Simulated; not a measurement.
Kr3+, 33 electrons, occupied as [Ar] 3d10 4s2 4p3. All-electron calculation, non-relativistic Kohn-Sham, r2SCAN, spin-polarised, spherical densities, point nucleus; open shells are filled with parallel spins first; meta-GGA in the generalised Kohn-Sham scheme. Program: a radial shooting solver on a logarithmic mesh with Libxc functionals.

Radial electron density D(r) = 4 pi r^2 rho(r):

| r (bohr) | D(r) (e/bohr) | spin D(r) |
|---|---|---|
| 0.001585 | 0.9085 | -0.0000112 |
| 0.001816 | 1.173 | -0.0000143 |
| 0.002064 | 1.488 | -0.0000177 |
| 0.002365 | 1.912 | -0.0000221 |
| 0.002688 | 2.413 | -0.0000268 |
| 0.003055 | 3.035 | -0.0000319 |
| 0.0035 | 3.859 | -0.0000373 |
| 0.003977 | 4.816 | -0.0000416 |
| 0.004557 | 6.063 | -0.0000433 |
| 0.005179 | 7.490 | -0.0000393 |
| 0.005886 | 9.196 | -0.0000251 |
| 0.006744 | 11.35 | 0.0000102 |
| 0.007665 | 13.72 | 0.0000763 |
| 0.008781 | 16.63 | 0.000205 |
| 0.009981 | 19.71 | 0.000417 |
| 0.01134 | 23.10 | 0.000770 |
| 0.013 | 26.94 | 0.00139 |
| 0.01477 | 30.68 | 0.00232 |
| 0.01692 | 34.57 | 0.00388 |
| 0.01923 | 37.95 | 0.00615 |
| 0.02186 | 40.81 | 0.00954 |
| 0.02504 | 42.99 | 0.0149 |
| 0.02846 | 44.05 | 0.0222 |
| 0.03261 | 43.99 | 0.0331 |
| 0.03706 | 42.89 | 0.0471 |
| 0.04212 | 41.05 | 0.0654 |
| 0.04826 | 38.82 | 0.0899 |
| 0.05485 | 37.14 | 0.117 |
| 0.06284 | 36.56 | 0.149 |
| 0.07142 | 37.66 | 0.179 |
| 0.08118 | 40.46 | 0.203 |
| 0.093 | 44.79 | 0.215 |
| 0.1057 | 49.10 | 0.207 |
| 0.1201 | 52.26 | 0.176 |
| 0.1376 | 52.98 | 0.119 |
| 0.1564 | 50.52 | 0.0545 |
| 0.1792 | 45.03 | -0.00269 |
| 0.2037 | 38.64 | -0.0181 |
| 0.2315 | 33.09 | 0.0271 |
| 0.2652 | 30.02 | 0.147 |
| 0.3015 | 30.43 | 0.306 |
| 0.3454 | 33.33 | 0.461 |
| 0.3925 | 36.20 | 0.524 |
| 0.4461 | 37.05 | 0.464 |
| 0.5111 | 34.48 | 0.281 |
| 0.5809 | 29.10 | 0.0787 |
| 0.6656 | 21.84 | -0.0337 |
| 0.7564 | 15.30 | 0.0727 |
| 0.8597 | 10.29 | 0.435 |
| 0.985 | 7.081 | 1.04 |
| 1.119 | 5.642 | 1.67 |
| 1.283 | 4.961 | 2.18 |
| 1.458 | 4.433 | 2.35 |
| 1.657 | 3.687 | 2.18 |
| 1.898 | 2.669 | 1.70 |
| 2.157 | 1.706 | 1.15 |
| 2.472 | 0.8927 | 0.637 |
| 2.809 | 0.4057 | 0.303 |
| 3.193 | 0.1523 | 0.119 |
| 3.658 | 0.04274 | 0.0347 |
| 4.157 | 0.01020 | 0.00861 |
| 4.763 | 0.001684 | 0.00148 |
| 5.413 | 0.0002305 | 0.000208 |

D(r) has 3 maxima, at r = 0.0303, 0.132, 0.436 bohr, and minima at 0.0618, 0.278 bohr, inside which lie 2.08, 11.10 electrons.

The run behind this needed 0.11 s on one thread (processor not recorded).
